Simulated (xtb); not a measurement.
xtb input (GFN2-xTB):

```bash
xtb mol.xyz --gfn 2 --ohess tight --chrg 0 --uhf 0
```
mol.xyz:
```
6

Ta     0.01389308     0.00915106    -0.01652550
H     -0.10625165    -0.68641624     1.64415373
H     -1.13286752     1.29198052     0.53636345
H     -0.68948714    -1.52318569    -0.69183846
H      0.08651941     0.69258625    -1.59721331
H      1.82480345     0.18601208     0.20081480
```

End of the output:

```
    mode    ω/cm⁻¹     T·S(HO)/kcal·mol⁻¹    T·S(FR)/kcal·mol⁻¹   T·S(vib)
   ------------------------------------------------------------------------
       1     86.54    -1.11410 ( 89.98%)    -0.88878 ( 10.02%)    -1.09151
       2    127.82    -0.88807 ( 97.71%)    -0.77494 (  2.29%)    -0.88548
   ------------------------------------------------------------------------

   temp. (K)  partition function   enthalpy   heat capacity  entropy
                                   cal/mol     cal/K/mol   cal/K/mol   J/K/mol
 298.15  VIB   8.84                 1476.821      9.995      9.200
         ROT   458.                  888.752      2.981     15.158
         INT  0.405E+04             2365.574     12.976     24.358
         TR   0.245E+28             1481.254      4.968     41.549
         TOT                        3846.8276    17.9442    65.9066   275.7532

       T/K    H(0)-H(T)+PV         H(T)/Eh          T*S/Eh         G(T)/Eh
   ------------------------------------------------------------------------
    298.15    0.613031E-02    0.266583E-01    0.313143E-01   -0.465602E-02
   ------------------------------------------------------------------------

         :::::::::::::::::::::::::::::::::::::::::::::::::::::
         ::                  THERMODYNAMIC                  ::
         :::::::::::::::::::::::::::::::::::::::::::::::::::::
         :: total free energy          -4.356994641401 Eh   ::
         ::.................................................::
         :: total energy               -4.352338626116 Eh   ::
         :: zero point energy           0.020528022327 Eh   ::
         :: G(RRHO) w/o ZPVE           -0.025184037612 Eh   ::
         :: G(RRHO) contrib.           -0.004656015285 Eh   ::
         :::::::::::::::::::::::::::::::::::::::::::::::::::::

optimized geometry written to: xtbopt.xyz

           -------------------------------------------------
          | TOTAL ENERGY               -4.352338626116 Eh   |
          | TOTAL ENTHALPY             -4.325680293797 Eh   |
          | TOTAL FREE ENERGY          -4.356994641401 Eh   |
          | GRADIENT NORM               0.000265348286 Eh/α |
          | HOMO-LUMO GAP               1.772152808762 eV   |
           -------------------------------------------------

------------------------------------------------------------------------
------------------------------------------------------------------------
 total:
 SCF:
 ANC optimizer:
 analytical hessian:
```
